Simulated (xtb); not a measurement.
xtb input (GFN2-xTB):

```bash
xtb mol.xyz --gfn 2 --sp --chrg 1 --uhf 0
```
mol.xyz:
```
4

S     -0.21893664    -0.10620662     0.36855545
O      0.23046504     1.25696270    -0.16615744
O      0.11738981    -1.21182731    -0.44335922
H      0.72014738     1.33822274    -1.02075390
```

End of the output:

```
         :::::::::::::::::::::::::::::::::::::::::::::::::::::
         ::                     SUMMARY                     ::
         :::::::::::::::::::::::::::::::::::::::::::::::::::::
         :: total energy             -11.403037682669 Eh    ::
         :: gradient norm              0.045594406454 Eh/a0 ::
         :: HOMO-LUMO gap              4.336063682577 eV    ::
         ::.................................................::
         :: SCC energy               -11.453622822412 Eh    ::
         :: -> isotropic ES            0.146470302089 Eh    ::
         :: -> anisotropic ES          0.006983193115 Eh    ::
         :: -> anisotropic XC          0.002348744733 Eh    ::
         :: -> dispersion             -0.001277606409 Eh    ::
         :: repulsion energy           0.050585139743 Eh    ::
         :: add. restraining           0.000000000000 Eh    ::
         :: total charge               1.000000000000 e     ::
         :::::::::::::::::::::::::::::::::::::::::::::::::::::

           -------------------------------------------------
          |                Property Printout                |
           -------------------------------------------------

    * Orbital Energies and Occupations

         #    Occupation            Energy/Eh            Energy/eV
      -------------------------------------------------------------
         1        2.0000           -1.0809504             -29.4142
         2        2.0000           -0.9686736             -26.3590
         3        2.0000           -0.9140287             -24.8720
         4        2.0000           -0.8460270             -23.0216
         5        2.0000           -0.8119072             -22.0931
         6        2.0000           -0.8039573             -21.8768
         7        2.0000           -0.7464404             -20.3117
         8        2.0000           -0.7451670             -20.2770
         9        2.0000           -0.7118877             -19.3714 (HOMO)
        10                         -0.5525403             -15.0354 (LUMO)
        11                         -0.4173006             -11.3553
        12                         -0.3816168             -10.3843
        13                         -0.2513114              -6.8385
Note: The following floating-point exceptions are signalling: IEEE_DENORMAL
normal termination of xtb
        14                         -0.1573973              -4.2830
        15                         -0.1491492              -4.0586
        16                         -0.1010744              -2.7504
        17                          0.3047191               8.2918
        18                          0.8901720              24.2228
      -------------------------------------------------------------
                  HL-Gap            0.1593474 Eh            4.3361 eV
             Fermi-level           -0.6322140 Eh          -17.2034 eV

     #   Z          covCN         q      C6AA      α(0)
     1  16 S        1.724     1.442    94.846    16.393
     2   8 O        1.661    -0.441    21.663     6.283
     3   8 O        0.860    -0.418    22.046     6.295
     4   1 H        0.807     0.417     0.453     1.057

 Mol. C6AA /au·bohr⁶  :        385.249846
 Mol. C8AA /au·bohr⁸  :      12495.976990
 Mol. α(0) /au        :         30.028965

Wiberg/Mayer (AO) data.
largest (>0.10) Wiberg bond orders for each atom

 ---------------------------------------------------------------------------
     #   Z sym  total        # sym  WBO       # sym  WBO       # sym  WBO
 ---------------------------------------------------------------------------
     1  16 S    3.495 --     3 O    2.106     2 O    1.367
     2   8 O    2.277 --     1 S    1.367     4 H    0.793     3 O    0.118
     3   8 O    2.234 --     1 S    2.106     2 O    0.118
     4   1 H    0.826 --     2 O    0.793
 ---------------------------------------------------------------------------

Topologies differ in total number of bonds
Writing topology from bond orders to xtbtopo.mol

molecular dipole:
                 x           y           z       tot (Debye)
 q only:       -0.313       0.676       0.688
   full:       -0.227       0.831       0.565       2.618
molecular quadrupole (traceless):
                xx          xy          yy          xz          yz          zz
 q only:        0.935       1.969      -3.370      -2.060      -4.067       2.435
  q+dip:        1.404       2.063      -4.506      -2.302      -4.517       3.102
   full:        1.831       2.143      -4.772      -1.878      -4.838       2.942

           -------------------------------------------------
          | TOTAL ENERGY              -11.403037682669 Eh   |
          | GRADIENT NORM               0.045594406454 Eh/α |
          | HOMO-LUMO GAP               4.336063682577 eV   |
           -------------------------------------------------

------------------------------------------------------------------------
------------------------------------------------------------------------
 total:
 SCF:
```
